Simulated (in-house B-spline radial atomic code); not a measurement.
Orbital energies and mean radii along the 9-electron series, configuration 1s2 2s2 2p1/2(2) 2p3/2(3). The effective charge is n√(-2ε), a non-relativistic measure. Computed with an all-electron radial atomic-structure program (B-spline basis): Dirac-Hartree-Fock, jj configuration that fills j = l - 1/2 first, finite nuclei.

```tsv
ion	Z	energy of 2p3/2 (Eh)	mean radius of 2p3/2 (bohr)	energy of 1s1/2 (Eh)	mean radius of 1s1/2 (bohr)	energy of 2s1/2 (Eh)	mean radius of 2s1/2 (bohr)	effective charge of 2p3/2
At76+	85	-795.72	0.059692	-3833.68	0.015265	-915.36	0.062376	79.785
Rn77+	86	-816.36	0.058913	-3939.03	0.01502	-942.15	0.061345	80.814
Fr78+	87	-837.29	0.058152	-4046.54	0.01478	-969.53	0.060332	81.843
Ra79+	88	-858.5	0.057409	-4156.1	0.014543	-997.49	0.059338	82.874
Ac80+	89	-879.99	0.056682	-4267.87	0.014311	-1026.07	0.058362	83.904
Th81+	90	-901.77	0.055972	-4381.57	0.014083	-1055.22	0.057406	84.936
Pa82+	91	-923.83	0.055278	-4497.77	0.013858	-1085.06	0.056464	85.969
U83+	92	?	?	?	?	?	?	?
Np84+	93	-968.79	0.053933	-4736.68	0.01342	-1146.63	0.054631	88.036
Pu85+	94	?	?	?	?	?	?	?
Am86+	95	-1014.91	0.052646	-4984.78	0.012996	-1210.89	0.052862	90.107
Cm87+	96	?	?	?	?	?	?	?
Bk88+	97	-1062.18	0.051411	-5243.39	0.012583	-1278.15	0.051143	92.181
```

**Question.** Fill in the row of U83+.

**Answer.** energy of 2p3/2 (Eh): -946.17; mean radius of 2p3/2 (bohr): 0.054598; energy of 1s1/2 (Eh): -4615.83; mean radius of 1s1/2 (bohr): 0.013638; energy of 2s1/2 (Eh): -1115.47; mean radius of 2s1/2 (bohr): 0.055542; effective charge of 2p3/2: 87.002.

**Question.** Fill in the row of Pu85+.

**Answer.** energy of 2p3/2 (Eh): -991.71; mean radius of 2p3/2 (bohr): 0.053283; energy of 1s1/2 (Eh): -4859.38; mean radius of 1s1/2 (bohr): 0.013207; energy of 2s1/2 (Eh): -1178.39; mean radius of 2s1/2 (bohr): 0.05374; effective charge of 2p3/2: 89.071.

**Question.** Fill in the row of Cm87+.

**Answer.** energy of 2p3/2 (Eh): -1038.4; mean radius of 2p3/2 (bohr): 0.052022; energy of 1s1/2 (Eh): -5112.91; mean radius of 1s1/2 (bohr): 0.012788; energy of 2s1/2 (Eh): -1244.17; mean radius of 2s1/2 (bohr): 0.051995; effective charge of 2p3/2: 91.144.

**Question.** How does the screening of 2p3/2 change?

**Answer.** Z less the effective charge goes from 5.21 at Z = 85 to 4.82 at Z = 97; as the effective charge is taken from the energy by the non-relativistic formula, relativistic binding enters this too.

Time and hardware: 13 timed runs behind this needed 0.12 to 0.31 s of wall time each (median 0.19 s), on one thread (processor not recorded).
